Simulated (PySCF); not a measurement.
Screening by computed properties: pick the candidate that meets the target.

Each SMILES stands for a single optimised conformer of the isolated species, non-relativistic unless stated. Electronic properties by PySCF.

Dipoles, sizes and rotational constants follow the conformer. The torsions of the flexible species, by atom-mapped SMILES:
- `[H]/[C:1]=[CH:2]/[C:3]([CH3:4])=[CH:5]\[C:6]#[CH:7]`: C1–C2–C3–C4 -2°
- `[CH2:1]=[C:2][CH2:3][S:4](=[O:5])(=[O:6])[O:7][CH3:8]`: C1–C2–C3–S4 -2°, C2–C3–S4–O5 -73°, C3–S4–O7–C8 88°
- `[O:1]=[C:2]([OH:3])[SiH:4][S:5][SiH3:6]`: O1–C2–Si4–S5 -18°, C2–Si4–S5–Si6 13°, H–O3–C2–O1 0°

(1) Wanted: isotropic g value above 2.006 (unrestricted B3LYP/pcH-1, mean-field spin–orbit) and smallest rotational constant below 1.1 GHz (GFN2-xTB), at GFN2-xTB geometries. Which candidate meets both?
A. `[CH2]C#CC#CCCl` [radical]
B. `O=C(O)[SiH]S[SiH3]` [radical]
C. `[H]/[C]=C/C(C)=C\C#C` [radical]
D. `[CH2]C(=O)C#CC(F)F` [radical]
E. `C=[C]CS(=O)(=O)OC` [radical]
F. `C#C[C@H]1[CH]CC=C1` [radical]

Answers

(1) B. Computed values:
```csv
species,isotropic g value,smallest rotational constant
[H]/[C]=C/C(C)=C\C#C [radical],2.00224,1.347 GHz
C=[C]CS(=O)(=O)OC [radical],2.00240,1.153 GHz
C#C[C@H]1[CH]CC=C1 [radical],2.00258,1.787 GHz
[CH2]C#CC#CCCl [radical],2.00279,0.596 GHz
[CH2]C(=O)C#CC(F)F [radical],2.00509,0.767 GHz
O=C(O)[SiH]S[SiH3] [radical],2.00628,0.974 GHz
```

Run times: 6 timed runs behind this (inputs of 11 to 15 atoms) took 40 to 82 s of wall time each (median 54 s), on one thread of various Arm Neoverse processors. The hosts were shared with other jobs, which can slow a run.
